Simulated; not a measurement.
Reaction (redistribution): `C[Si]1(Cl)CO1` + `C[O][Sc]([Cl])[Cl]` → `CO[Si]1(Cl)CO1` + `[CH3][Sc]([Cl])[Cl]`

Calculated with an electronic-structure code (gas phase, PBE0-D4/def2-TZVP geometries, no zero-point term in ΔE). CBS: MP2 limit from def2 TZ/QZ plus the TZ coupled-cluster correction, frozen cores. Functionals use def2-TZVPP. B3LYP here is the variant with VWN-RPA as its local correlation; programs differ in this. For Sc outer-core shells are correlated without core-valence functions, which leaves a few kJ/mol of doubt a bond. Scalar relativity is left out up to krypton. One conformer a species, not always the lowest.

`C[Si]1(Cl)CO1`:

Cartesian coordinates in Å:
```
C -1.414 -0.232 0.692
Si 0.247 -0.444 -0.077
Cl 0.965 -2.316 0.299
C 1.378 0.852 -0.592
O 0.512 0.146 -1.588
H -1.369 -0.411 1.768
H -1.777 0.781 0.510
H -2.120 -0.944 0.258
H 2.435 0.653 -0.752
H 1.143 1.912 -0.519
```

`C[O][Sc]([Cl])[Cl]`:

```xyz
8

C     1.164    0.034   -0.959
O     0.088   -0.009   -0.077
Sc   -1.314   -0.040    1.081
Cl   -1.840    1.896    2.211
Cl   -2.475   -2.010    1.350
H     0.830   -0.184   -1.979
H     1.916   -0.711   -0.678
H     1.631    1.024   -0.948
```

`CO[Si]1(Cl)CO1`:

Cartesian coordinates in Å:
```
C 1.224 -0.572 -1.620
O 0.301 -0.679 -0.556
Si -0.259 0.417 0.475
Cl 1.005 2.007 0.556
C -1.408 0.032 1.783
O -1.851 0.762 0.526
H 1.938 0.237 -1.452
H 1.764 -1.517 -1.695
H 0.690 -0.391 -2.557
H -1.881 -0.943 1.869
H -1.523 0.648 2.671
```

`[CH3][Sc]([Cl])[Cl]`:

```xyz
7

C    -0.837    0.407    0.446
Sc    0.886   -0.454   -0.487
Cl    1.799   -2.271    0.570
Cl    1.598    0.582   -2.404
H    -1.539    0.810   -0.293
H    -1.370   -0.317    1.074
H    -0.538    1.242    1.094
```

| level | ΔE (kJ/mol) |
| --- | --- |
| B3LYP-D4 | 118.5 |
| PBE0 | 121.5 |

Problem. What does CCSD(T)/CBS give? (Estimate.)

Solution. The program gave: +115.4 kJ/mol. The listed levels differ from it by 3.1, 6.1 kJ/mol.

Largest T1 diagnostic among the species: 0.015.

From PBE to PBE0 (25 % exact exchange), in def2-TZVPP and without D4, ΔE moves by −6.7 kJ/mol. In def2-TZVPP, CCSD(T) changes the Hartree–Fock value by +11.8 kJ/mol (the triples alone add +3.6 kJ/mol) and MP2 changes it by +15.4 kJ/mol.

CCSD(T)/CBS has its own doubt, a few kJ/mol and more with outer-core shells, so smaller differences from it don't rank the levels.

Wall-clock times of runs on species here (7 to 11 atoms): PBE0-D4/def2-TZVPP single point (4 runs), 2.8 to 4.8 s each; B3LYP-D4/def2-TZVPP single point (4 runs), 4.3 to 7.5 s each; PBE0-D4/def2-TZVP relaxation (4 runs), 19 to 61 s each; PBE0-D4/def2-TZVP vibrational analysis (2 runs), 83 s to 2.5 min each; CCSD(T)/def2-TZVPP single point (4 runs), 82 s to 6.2 min each. They ran on 4 threads of Arm Neoverse V1 or Arm Neoverse V2. The hosts were shared, and the program was a development build.
